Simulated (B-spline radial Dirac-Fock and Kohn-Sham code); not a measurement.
**Atomic SCF run for Cf⁺**

ΔSCF core binding energies without Breit or QED terms, calculated with an atomic code on a B-spline grid. Keys: rel is the Hamiltonian (dirac, or spin-free x2c and nr, where L3 and M5 stand for the whole 2p and 3d shells), method is hf or an exchange,correlation pair (spin-unpolarised, also for the hole states), nuc the nuclear model, radius_factor scales its radius, rmax is the box in bohr, h the logarithmic mesh step, order the B-spline order, points the quadrature points per cell, c_factor scales the speed of light, and damp, ndamp, maxit and tol steer the iteration. The run stops when the commutator error falls below 10·tol·max(1, Z/10), or the numerical noise floor, and the energy has settled to about 1e-8 Ha; the virial ratio is −V/T.

Input (task.json):

```json
{"items": [{"Z": 98, "q": 1, "cfg": [[1, 0, 2], [2, 0, 2], [2, 1, 6], [3, 0, 2], [3, 1, 6], [3, 2, 10], [4, 0, 2], [4, 1, 6], [4, 2, 10], [4, 3, 14], [5, 0, 2], [5, 1, 6], [5, 2, 10], [5, 3, 10], [6, 0, 2], [6, 1, 6], [7, 0, 1]], "A": 251, "rrms": 5.8435, "do": "settings", "holes": ["K", "L3", "M5"],
  "settings": [{"rel": "dirac", "method": "pw91,pw91", "nuc": "fermi", "radius_factor": 1.0, "rmax": 45.0, "h": 0.22, "order": 7, "points": 10, "c_factor": 1.0, "maxit": 60, "damp": 0.5, "ndamp": 3, "tol": 1e-08}]}]}
```

Command: `python xray2_run.py task.json out`

Ground-state iterations:

```
iter   energy (Ha)        error
   1   -33064.12732694  3.36e+00
   2   -33068.69849323  5.98e-01
   3   -33077.38994761  6.77e-01
   4   -33077.76433717  2.29e+00
   5   -33077.81635499  2.17e+00
   6   -33077.82900139  8.13e-01
   7   -33077.64472482  2.10e-01
   8   -33077.33972692  1.55e+00
   9   -33077.42183221  2.00e+00
  10   -33077.54063206  7.43e-01
  11   -33077.66200200  4.90e-01
  12   -33077.66797691  3.02e-01
  13   -33077.77142249  6.74e-01
  14   -33077.77529895  7.16e-01
  15   -33077.76683802  8.43e-01
  23   -33077.64625369  1.15e+00
  31   -33077.83982274  2.92e-01
  39   -33077.84082079  2.10e-01
  47   -33077.84131975  1.25e-05
  49   -33077.84131975  7.81e-08
```

The ground state converged in 49 iterations, with total energy -33077.84132 Ha, virial ratio 1.78786 and highest orbital energy -9.38 eV. ΔSCF binding energies: K (1s) 135982.1 eV, L3 (2p3/2) 19929.7 eV, M5 (3d5/2) 4236.5 eV (not all states converged, so these are not final).
